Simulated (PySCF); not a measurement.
# CH10GeO2Si2

CH10GeO2Si2 is a small molecule, neutral, singlet. The structure, one conformer, was relaxed in the gas phase by PBE0-D3(BJ)/def2-SVP. No frequency run checks that it is a minimum.

SMILES: O[Si](O)([GeH3])C[SiH3]

```xyz
16

Si   -0.462    0.897    0.375
C     0.979   -0.172    0.927
Si    1.778   -1.208   -0.422
Ge   -2.285   -0.435   -0.372
O     0.071    1.957   -0.799
O    -1.069    1.833    1.604
H     1.751    0.485    1.366
H     0.633   -0.844    1.732
H     0.833   -2.258   -0.912
H     3.032   -1.867    0.051
H     2.128   -0.333   -1.590
H    -2.635   -1.539    0.647
H    -3.542    0.419   -0.613
H    -1.930   -1.137   -1.700
H     0.688    1.614   -1.453
H    -0.567    2.626    1.816
```
Atoms count from 1 in this order.

Shieldings: GIAO PBE0/pcSseg-1. Shifts are against computed references at the same level: C TMS (σ 184.4 ppm), H TMS (σ 31.27 ppm), Si TMS (σ 352.0 ppm). Core levels by delta-SCF with SCAN, pcX-2 on the ionised atom and pcseg-1 elsewhere, spin-free X2C (2p3/2 is the spin-free 2p value less a third of a first-order spin-orbit splitting); from the vacuum level, for chosen atoms.

Task: Give the shieldings and core levels atom by atom.

Result: 
```
      atoms         bonded to  σ (ppm)  δ (ppm)  core level (eV)
        Si1  1 C + 1 Ge + 2 O    338.5     13.5     2p3/2 107.33
         C2        2 Si + 2 H    182.6      1.8        1s 289.99
        Si3         1 C + 3 H    421.4    -69.5     2p3/2 106.92
        Ge4        1 Si + 3 H   1697.1        -                -
         O5        1 Si + 1 H    271.5        -        1s 538.38
         O6        1 Si + 1 H    271.7        -        1s 538.42
         H7               1 C    31.27     0.00                -
         H8               1 C    31.14     0.13                -
 H9 H10 H11              1 Si    27.39     3.88                -
H12 H13 H14              1 Ge    27.90     3.37                -
        H15               1 O    29.76     1.50                -
        H16               1 O    29.61     1.65                -
```

Values are those of this one static structure, with the three H of a rotating XH3 group averaged; atoms that internal rotation interchanges would show their mean in an NMR spectrum.

Task: Which of Si1, Si3 holds its core electrons tightest, and by how much against the loosest?

Result: Si1 (bonded to 1 C + 1 Ge + 2 O), by 0.40 eV over Si3 (bonded to 1 C + 3 H).

Task: By CAM-B3LYP/def2-SVPD (TDDFT singlets, Tamm-Dancoff triplets, ionisation by delta-SCF), where does absorption start, and what does vertical ionisation take?

Result: The lowest singlet lies at 6.68 eV (f 0.048), the strongest of the first 6 at 7.14 eV (f 0.090), the lowest triplet at 6.12 eV; vertical ionisation takes 9.59 eV.

Shieldings and excitations lack spin-orbit coupling, which matters at and next to atoms heavier than Zn.

Time and hardware: 3 timed runs behind this (inputs of 16 atoms) needed 38 s to 1.9 min of wall time each, on one thread of Arm Neoverse V2. For example: PBE0/pcSseg-1 NMR shielding, 38 s; TDDFT CAM-B3LYP/def2-SVPD, 1.9 min. The times give a sense of scale, and aren't a controlled comparison. The hosts were shared with other jobs, which can slow a run.
